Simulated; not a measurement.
Task: Md+, 100 electrons, occupied as [Xe] 4f14 5d10 5f13 6s1 6p6 7s1 7p1 (not the ground configuration). All-electron calculation, scalar-relativistic Kohn-Sham, PBE, spin-polarised, spherical densities, point nucleus; open shells are filled with parallel spins first (spin-orbit coupling, left out, can overturn this in heavy ions). Program: a radial shooting solver on a logarithmic mesh with Libxc functionals. Some entries of the table are withheld. Estimate them.

orbital  occ.  eigenvalue (eV)  r(max) (bohr)  <1/r> (bohr^-1)
1s up       1        -146707.9       0.006740            148.2
1s down     1        -146707.8       0.006740            148.2
2s up       1        -28475.00        0.04142            34.91
2s down     1        -28474.93        0.04142            34.91
2p up       3        -22709.10        0.03660            27.27
2p down     3        -22709.03        0.03660            27.27
3s up       1        -7404.422         0.1182            12.70
3s down     1        -7404.215         0.1182            12.70
3p up       3        -5839.702         0.1237            10.60
3p down     3        -5839.484         0.1237            10.60
3d up       5        -4689.930         0.1016            9.712
3d down     5        -4689.745         0.1016            9.712
4s up       1        -1993.545         0.2622            5.563
4s down     1        -1993.358         0.2622            5.563
4p up       3        -1485.434         0.2855            4.740
4p down     3        -1485.253         0.2855            4.740
4d up       5        -1047.259         0.2879            4.272
4d down     5        -1047.056         0.2879            4.273
4f up       7        -606.9571         0.2458            3.932
4f down     7        -606.7050         0.2458            3.933
5s up       1        -470.0375         0.5324            2.578
5s down     1        -469.4381         0.5324            2.579
5p up       3        -307.0361         0.5984            2.175
5p down     3        -306.3024         0.5983            2.177
5d up       5        -156.5018         0.6664            1.827
5d down     5        -155.5595         0.6659            1.830
6s up       1         -76.7460          1.113            1.094
6s down     0         -75.2948          1.113            1.092
6p up       3              (1)          1.358           0.8385
6p down     3              (2)          1.362           0.8351
5f up       7         -20.0952         0.8037            1.269
5f down     6         -18.8655         0.8012            1.271
7s up       1         -12.8048          2.825           0.3907
7s down     0         -11.4497          2.802           0.3989
7p up       1          -7.2109          3.830           0.2852

Result: 
(1) 6p up eigenvalue (eV): -38.9055
(2) 6p down eigenvalue (eV): -37.6766

Time and hardware: the calculation behind this took 3 s of wall time on one thread (processor not recorded).
